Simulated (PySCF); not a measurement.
# Dy(OCH3)2 at several levels of theory

Computed with PySCF 2.14.0 (density fitting, no spin-orbit coupling) at the geometry relaxed with PBE0:

```xyz
11
Dy(OCH3)2 (singlet in the valence; each metal's 4f electrons, 10 of them, lie in its core potential, out of spins and levels)
Dy    0.0000    0.0000   -0.2754
O     2.0110    0.0000    0.4884
C     3.2278    0.0000    1.1203
H     4.0837    0.0000    0.4089
H     3.3784    0.8874    1.7744
H     3.3784   -0.8874    1.7744
O    -2.0110    0.0000    0.4884
C    -3.2278    0.0000    1.1203
H    -4.0837    0.0000    0.4089
H    -3.3784   -0.8874    1.7744
H    -3.3784    0.8874    1.7744
```

```csv
level,basis,state,HOMO (eV),gap (eV),charge on Dy1 (e),population of f-type functions on Dy1 (polarisation alone where 4f lies in the core),dipole about the centre of mass (D),largest force component (eV/Å)
PBE0,"Dy lcecp-0-SVP with ECP56, O def2-SVP, C def2-SVP, H def2-SVP",singlet,–,–,0.97,0.03,3.93,0.01
TPSS,the same,singlet,–,–,0.88,0.03,3.80,0.47
CAM-B3LYP,the same,singlet,–,–,0.94,0.03,3.94,0.21
```

In the lcecp rows the 4f levels are missing from HOMO and gap, and the state counts the valence alone.

Charges are Mulliken's, which hang on the basis. The relaxation used the grid (50, 194), these runs (75, 302) or, all-electron (x2c bases, spin-free X2C Hamiltonian), (99, 590).

Q: What does PBE0 with Dy lcecp-0-TZVP with ECP56, O def2-TZVP, C def2-TZVP, H def2-TZVP give here?

A: state singlet, charge on Dy1 (e) 1.25, population of f-type functions on Dy1 (polarisation alone where 4f lies in the core) 0.04, dipole about the centre of mass (D) 4.14, largest force component (eV/Å) 0.51. Time: 22 s on 2 threads of Arm Neoverse V1, on a shared host, from free ions and atoms.

A frequency check found unstable modes (2, the lowest at -20 cm⁻¹), so the relaxed geometry is a saddle point, or these are noise. An lcecp potential fixes the number of 4f electrons, so in runs with it no electron can move into or out of that shell; real Dy(II) is rare or takes another configuration.
